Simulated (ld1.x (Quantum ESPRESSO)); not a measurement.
Which change was made? (Cm, PAW)

* Element: Cm
* Generator: ld1.x (Quantum ESPRESSO) 7.5
* Type: PAW
* Functional: PBE
* Relativity: scalar-relativistic
* Frozen core: [Xe] 4f14 5d10
* Valence charge: 18
* Reference configuration: 5f7 6s2 6p6 6d1 7s2 7p0
* Partial waves: 6s (bound): rcut 1.70, rcutus 2.05 bohr; 7s (bound): rcut 1.70, rcutus 2.05 bohr; 6p (bound): rcut 2.20, rcutus 2.50 bohr; 7p (bound, empty): rcut 2.20, rcutus 2.50 bohr; 6d (bound): rcut 1.90, rcutus 2.40 bohr; 6d channel at 0.7 Ry: rcut 1.90, rcutus 2.40 bohr; 5f (bound): rcut 1.60, rcutus 1.70 bohr; 5f channel at 2.65 Ry: rcut 1.60, rcutus 1.70 bohr
* Local potential: all-electron potential smoothed inside 2.10 bohr (lloc = -1)
* Core correction: Bessel-smoothed model core inside 1.70 bohr
* Augmentation charge: GAUSS, radius 1.30 bohr

Cutoffs, loose and tight: the cutoffs (Ry, on a coarse ladder) from which the occupation-weighted sum of valence levels, in a spherical-Bessel basis at the reference potential, stays within 10 and 1 mRy of its value at 400 Ry. They do not see the model core or the augmentation charge, which bear on the density cutoff. Test errors are all-electron minus pseudo excitation energies from the reference, over the configurations 5f7 6s2 6p6 6d1 7s1 7p0; 5f7 6s2 6p6 6d1 7s0 7p0; 5f7 6s2 6p6 6d0 7s0 7p0; 5f7 6s2 6p6 6d1.5 7s1.5 7p0; 5f7 6s2 6p5 6d1 7s2 7p0; 5f7 6s2 6p6 6d2 7s1 7p0; 5f7 6s2 6p6 6d2 7s0 7p0; variants that change the core or the reference have their own tests. The largest error is taken over the tests solved by every variant that gives reliable tests at all, those not shown here included: 5f7 6s2 6p6 6d0 7s0 7p0; 5f7 6s2 6p6 6d1 7s0 7p0; 5f7 6s2 6p6 6d1 7s1 7p0; 5f7 6s2 6p6 6d1.5 7s1.5 7p0.

The base gives: outcome: generated, overlap not positive; bound ghosts: not determined (overlap not positive); largest test error (meV): -21.

After one change the result is: outcome: generated, overlap not positive; bound ghosts: not determined (overlap not positive); largest test error (meV): -19. Which change was it?
A. waves 6s (bound): rcut 1.28, rcutus 1.36 bohr; 7s (bound): rcut 1.28, rcutus 1.36 bohr
B. waves 6p (bound): rcut 2.16, rcutus 2.30 bohr; 7p (bound): rcut 2.16, rcutus 2.30 bohr
C. local potential all-electron potential smoothed inside 1.75 bohr (lloc = -1)

C. The others give: waves 6s (bound): rcut 1.28, rcutus 1.36 bohr; 7s (bound): rcut 1.28, rcutus 1.36 bohr → outcome: generated; cutoff, loose: 50 Ry; cutoff, tight: 100 Ry; bound ghosts: none; largest test error (meV): -19 | waves 6p (bound): rcut 2.16, rcutus 2.30 bohr; 7p (bound): rcut 2.16, rcutus 2.30 bohr → outcome: generated, overlap not positive; bound ghosts: not determined (overlap not positive); largest test error (meV): -27. A file whose overlap is not positive is unfit for use, and its test errors describe a broken file.

Run times: 4 timed runs behind this took 4.5 to 7.4 s of wall time each, on one thread (processor not recorded).
